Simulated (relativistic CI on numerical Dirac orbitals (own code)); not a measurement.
## Calculated levels, Db XLII

Computed by Dirac-Coulomb-Breit CI, orbitals from a KLI potential per configuration, model QED, unscaled Slater integrals (own radial code, finite nucleus).

Configurations in the expansion (outside the closed core [Kr] 4d10): 4f14 5s2 5p2, 4f14 5s 5p3, 4f14 5s2 5p 5d, 4f14 5p4, 4f14 5s2 5d2, 4f14 5s2 5p 5f, 4f14 5s 5p2 5d, 4f14 5s2 5p 5g, 4f14 5s2 5f2, 4f14 5s 5p2 5f, 4f14 5p2 5d2, 4f12 5s2 5p4, 4f14 5s2 5d 5f, 4f14 5s 5p2 5g, 4f14 5p3 5d, 4f14 5s 5p 5d2. Levels of other configurations are missing.

The lowest level is 4f14 5s2 5p2 3P_0, with 68 % of that term; Hund's rules for 4f14 5s2 5p2 give 3P with J = 0, in agreement.

```
No.   Configuration  Term  J   E (eV)    %    Next component (%)  Landé g       jj configuration (%)
  1    4f14 5s2 5p2    3P  0    0.000   68                 32 1S                       5p1/2^2 (100)
  2    4f14 5s2 5p2    3P  1  169.205  100                          1.497          5p1/2 5p3/2 (100)
  3    4f14 5s2 5p2    1D  2  172.546   65                 35 3P    1.168          5p1/2 5p3/2 (100)
  4     4f14 5s 5p3   3P°  2  264.803   48                26 5S°    1.526              5s 5p3/2 (98)
  5     4f14 5s 5p3   3D°  1  276.731   31                29 1P°    1.113              5s 5p3/2 (96)
  6  4f14 5s2 5p 5d   3F°  2  315.749   75                20 1D°    0.759           5p1/2 5d3/2 (99)
  7  4f14 5s2 5p 5d   3D°  1  329.937   50                30 1P°    0.843           5p1/2 5d3/2 (96)
  8    4f14 5s2 5p2    3P  2  344.459   65                 34 1D    1.323               5p3/2^2 (99)
  9    4f14 5s2 5p2    1S  0  351.937   68                 31 3P                        5p3/2^2 (99)
 10  4f14 5s2 5p 5d   3P°  2  353.888   47                34 3D°    1.292           5p1/2 5d5/2 (98)
 11  4f14 5s2 5p 5d   3F°  3  354.372   50                27 1F°    1.112           5p1/2 5d5/2 (99)
 12  4f14 5s 5p2 5d    3D  1  412.857   45                 37 5F    0.460      5s 5p1/2^2 5d3/2 (99)
 13  4f14 5s 5p2 5d    3D  2  415.839   30                 18 5F    1.131      5s 5p1/2^2 5d3/2 (98)
 14     4f14 5s 5p3   3D°  2  430.012   50                47 5S°    1.553      5s 5p1/2 5p3/2^2 (98)
 15     4f14 5s 5p3   3D°  3  437.760   97  1 4f14 5s2 5p 5d 3F°    1.325      5s 5p1/2 5p3/2^2 (97)
 16     4f14 5s 5p3   3P°  0  442.030   97  3 4f14 5s2 5p 5d 3P°               5s 5p1/2 5p3/2^2 (97)
 17     4f14 5s 5p3   3P°  1  448.841   39                22 3D°    1.305      5s 5p1/2 5p3/2^2 (97)
 18  4f14 5s 5p2 5d    3D  3  448.919   36                 19 5D    1.346      5s 5p1/2^2 5d5/2 (98)
 19     4f14 5s 5p3   1D°  2  449.761   72                15 3D°    1.091      5s 5p1/2 5p3/2^2 (94)
 20     4f14 5s 5p3   3S°  1  450.679   33                26 3P°    1.348      5s 5p1/2 5p3/2^2 (98)
 21  4f14 5s 5p2 5d    3F  2  455.091   27                 25 3D    1.035      5s 5p1/2^2 5d5/2 (97)
 22  4f14 5s2 5p 5d   3D°  2  497.072   50                23 1D°    1.049           5p3/2 5d3/2 (94)
 23  4f14 5s2 5p 5d   3P°  0  498.676   96     3 4f14 5s 5p3 3P°                    5p3/2 5d3/2 (96)
 24  4f14 5s2 5p 5d   3F°  3  498.902   48                35 1F°    1.091           5p3/2 5d3/2 (96)
 25  4f14 5s2 5p 5d   3P°  1  498.924   56                36 3D°    1.108           5p3/2 5d3/2 (96)
 26  4f14 5s2 5p 5d   3F°  4  519.548   99                          1.246           5p3/2 5d5/2 (99)
 27  4f14 5s2 5p 5d   3P°  2  524.271   44                40 1D°    1.240           5p3/2 5d5/2 (97)
 28  4f14 5s2 5p 5f    3G  3  531.595   71                 18 1F    0.821           5p1/2 5f5/2 (97)
 29  4f14 5s2 5p 5d   3D°  3  534.627   61                37 1F°    1.206           5p3/2 5d5/2 (96)
 30  4f14 5s2 5p 5f    3F  2  536.784   45                 30 1D    0.881           5p1/2 5f5/2 (97)
 31  4f14 5s2 5p 5d   1P°  1  536.821   63                24 3P°    1.067           5p3/2 5d5/2 (97)
 32  4f14 5s2 5p 5f    3G  4  543.498   42                 30 1G    1.083           5p1/2 5f7/2 (97)
 33  4f14 5s2 5p 5f    3D  3  543.631   52                 29 3F    1.201           5p1/2 5f7/2 (97)
 34        4f14 5p4    3P  2  545.504   61                 29 1D    1.312               5p3/2^2 (90)
 35        4f14 5p4    1S  0  552.064   58                 32 3P                        5p3/2^2 (90)
 36  4f14 5s 5p2 5d    5D  0  573.784   83                 15 3P           5s 5p1/2 5p3/2 5d3/2 (97)
 37  4f14 5s 5p2 5d    5D  1  574.326   52                 22 5F    1.139  5s 5p1/2 5p3/2 5d3/2 (99)
 38  4f14 5s 5p2 5d    5F  2  574.641   44                 22 3F    1.083  5s 5p1/2 5p3/2 5d3/2 (96)
 39  4f14 5s 5p2 5d    5F  3  577.347   44                 35 3F    1.136  5s 5p1/2 5p3/2 5d3/2 (96)
 40  4f14 5s 5p2 5d    3G  4  584.451   31                 28 3F    1.169  5s 5p1/2 5p3/2 5d3/2 (93)
 41  4f14 5s 5p2 5d    3F  2  589.975   65                 12 3P    0.930  5s 5p1/2 5p3/2 5d3/2 (93)
 42  4f14 5s 5p2 5d    3D  3  591.946   32                 16 3F    1.268  5s 5p1/2 5p3/2 5d3/2 (93)
 43  4f14 5s 5p2 5d    3P  1  592.766   21                 17 5P    1.376  5s 5p1/2 5p3/2 5d3/2 (98)
 44  4f14 5s 5p2 5d    3D  2  593.308   31                 22 3P    1.379  5s 5p1/2 5p3/2 5d3/2 (94)
 45  4f14 5s 5p2 5d    3D  1  594.977   37                 19 5P    1.148  5s 5p1/2 5p3/2 5d3/2 (97)
```

Energies count from the lowest computed level; ° marks odd parity. Filled j subshells are mostly left out of the jj labels.

The mean weight of the leading LS term, summed over parents, in these 45 levels is 55 %, and that of the leading jj configuration (from the same eigenvectors) 97 %, so jj coupling describes them better and the LS labels are nominal.

At this charge energies of transitions that change n are usually good to better than 1 %, and those within a shell (Δn = 0) to a few per cent.

LS names give the leading component of a level, which can be under half, so a name can repeat, a term be missing and a line seem to break the LS rules.

The run behind this needed 1 s of wall time on one thread (processor not recorded).
